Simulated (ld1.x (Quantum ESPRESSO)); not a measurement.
The numbers below are computed, except where a source is named.
Pseudopotentials across the periodic table

Generated with ld1.x 7.5 (TM, RRKJ, ultrasoft, PAW), atompaw 4.2 or ONCVPSP 4.0.1. The cutoff is in Ry: for ld1.x and atompaw files where the sum of valence levels is converged to 10 mRy in a Bessel basis, for ONCV files where the hardest occupied wave has 1 mHa per electron of residual kinetic energy. The error is the largest all-electron minus pseudo excitation energy over each file’s own four to seven test configurations (ionisations up to +4, promotions, holes and added fractions of an electron), all of which were solved. The labels leave out finer settings (local radius, basis sizes, second energies), which also bear on the numbers. Spin-polarised tests are not counted. The rows are a selection from randomly drawn settings: files with unsolved tests, undetermined cutoffs or missed reference levels are left out.

A true bound ghost makes a file unfit for plane-wave use even where its test errors are small: the radial tests pick states by their node count and pass the ghost by.

| element | potential | cutoff (Ry) | largest error (meV) | bound ghosts |
| --- | --- | --- | --- | --- |
| Ne | PAW, LDA (PZ), scalar-relativistic, rc 0.60/1.40 (sp), local smoothed, core correction yes, reference 2s2 2p6 | 90 | +1484 | none |
| S | PAW, PBEsol, non-relativistic, rc 1.45/1.95/1.50 (spd), local smoothed, core correction yes, reference 3s2 3p4 | 18 | -102 | none |
| Mn | TM, PBEsol, scalar-relativistic, rc 1.20/0.90/2.00/2.15 (spdf), local s, core correction yes, reference 3s2 3p6 3d5 4s0 4p0 | 120 | +1333 | none |
| Pd | TM semilocal, LDA (PZ), scalar-relativistic, rc 2.20/2.70/1.85 (spd), local d, core correction yes, reference 4d10 5s0 5p0 | 55 | -1365 | none |
| Bi | TM, LDA (PZ), fully relativistic, rc 2.26/2.08/1.72/1.78 (spdf), local s, core correction yes, reference 5d10 6s2 6p3 | 60 | -186 | none |
| Bi | TM semilocal, PBE, scalar-relativistic, rc 1.50/2.60/2.35 (spd), local d, core correction no, reference 6s2 6p3 | 55 | +116 | none |

Q: Fill in the row for W: PAW, PBE, scalar-relativistic, rc 1.55/2.05/2.65 (spd), local smoothed, core correction yes, reference 5s2 5p6 5d4 6s1 6p0.

A: cutoff 25 Ry, largest error +65 meV, bound ghosts: none.

Q: Fill in the row for At: RRKJ, LDA (PZ), scalar-relativistic, rc 1.70/1.60 (sp), local s, core correction no, reference 6s2 6p5.

A: cutoff 50 Ry, largest error +113 meV, bound ghosts: p.

Q: Fill in the row for Al: PAW, LDA (PZ), non-relativistic, rc 1.00/1.05/1.05 (spd), local smoothed, core correction yes, reference 2s2 2p6 3s1 3p2.

A: cutoff 110 Ry, largest error -24 meV, bound ghosts: none.

Cost: 9 timed runs behind this took 0.98 to 2.2 s of wall time each (median 1.5 s), on one thread (processor not recorded).
